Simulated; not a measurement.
The cluster B₇C₂⁻. Charge -1, multiplicity 1. Geometry B3LYP-D4/def2-SVPD, basis def2-TZVPD.

```xyz
9

B     1.489   -0.990    1.480
B     1.639    0.523    1.557
B    -1.320   -1.254   -1.218
B     0.527   -1.825    0.590
B     0.869    1.616    0.767
B    -1.598    0.238   -1.551
B    -1.036    1.605   -1.070
C    -0.085    2.058   -0.173
C    -0.485   -1.973   -0.381
```

```csv
run,HOMO (eV),LUMO (eV)
A,-1.86,0.94
B,-1.52,0.60
C,-1.26,0.40
D,-1.34,0.44
```

HSE06 is defined as in plane-wave codes, on full-range PBE exchange. Another isomer (singlet) lies 3.52 eV lower at PBE0-D4/def2-TZVPD; other spin states weren't run for this one.

Q: The runs used HSE06, PBE, PBE0, r2SCAN. Estimate which is which.

A: A PBE0 (25 % exact exchange); B HSE06 (range-separated); C PBE (0 % exact exchange); D r2SCAN (0 % exact exchange). Exact exchange lowers occupied and raises empty levels; among semilocal functionals meta-GGAs tend to open the gap a little, and such runs are hard to tell apart. The gap grows from 1.66 eV (PBE) to 2.81 eV (PBE0). The restricted singlet is unstable towards broken spin symmetry in Hartree–Fock (as tested in another run); at PBE0-D4/def2-TZVPD, HSE06-D4/def2-TZVPD, PBE-D4/def2-TZVPD, r2SCAN-D4/def2-TZVPD this wasn't settled.

Time and hardware: 4 timed runs behind this (inputs of 9 atoms) needed 4.7 to 8 s of wall time each, on 4 threads of Arm Neoverse V2. Among them: PBE-D4/def2-TZVPD single point, 4.7 s; PBE0-D4/def2-TZVPD single point, 7.5 s; r2SCAN-D4/def2-TZVPD single point, 8 s. Each time covers all that its run computed. The hosts were shared, and the program was a development build.
